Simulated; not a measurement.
Results of a calculation; reference values are marked as such.
All-electron atom: Ds in [Rn] 5f14 6d9 7s1 (a chosen configuration; the ground configuration is not known). Code: a radial shooting solver on a logarithmic mesh with Libxc functionals. Model: Dirac Kohn-Sham, LDA (Slater exchange, Perdew-Wang correlation), spin-unpolarised, spherical densities, finite nucleus; open shells are shared between the two j in proportion to 2j + 1; Fermi nuclear charge, rms radius 6.05 fm (estimated from 0.836 A^(1/3) + 0.57 fm).

Normalised radial functions P(r) = r R(r) (large component), r in bohr:

r,6p1/2,5f7/2,6d3/2
0.002559,0.0808,0.0000,0.0005
0.003496,0.1035,0.0000,0.0011
0.004776,0.1323,0.0000,0.0021
0.006524,0.1672,0.0001,0.0042
0.008913,0.2056,0.0003,0.0085
0.01218,0.2394,0.0009,0.0168
0.01664,0.2518,0.0027,0.0323
0.02273,0.2158,0.0078,0.0594
0.0313,0.0986,0.0220,0.1029
0.04276,-0.0949,0.0567,0.1565
0.05841,-0.2908,0.1330,0.1982
0.0798,-0.3217,0.2760,0.1791
0.109,-0.0505,0.4868,0.0501
0.1489,0.3629,0.6848,-0.1585
0.2035,0.4104,0.6763,-0.2722
0.278,-0.1537,0.2675,-0.0984
0.3798,-0.6590,-0.4749,0.2646
0.5188,-0.2401,-1.1207,0.3882
0.7088,0.7428,-1.2504,0.0280
0.9683,1.1840,-0.9109,-0.5191
1.333,0.8347,-0.4533,-0.8182
1.822,0.3337,-0.1600,-0.7473
2.489,0.0755,-0.0381,-0.4975
3.4,0.0088,-0.0056,-0.2545
4.645,0.0004,-0.0004,-0.0977
6.346,0.0000,0.0000,-0.0260
8.669,0.0000,0.0000,-0.0043

6p1/2: eigenvalue -82.308 eV, 4 radial nodes at r = 0.0371, 0.113, 0.260, 0.561 bohr, <r> = 1.05 bohr, 90 % of the charge inside 1.50 bohr. 5f7/2: eigenvalue -52.693 eV, 1 radial node at r = 0.314 bohr, <r> = 0.764 bohr, 90 % of the charge inside 1.16 bohr. 6d3/2: eigenvalue -7.558 eV, 3 radial nodes at r = 0.118, 0.304, 0.720 bohr, <r> = 1.84 bohr, 90 % of the charge inside 2.83 bohr.

Run time: the run behind this took 0.28 s (wall time) on one thread (processor not recorded).
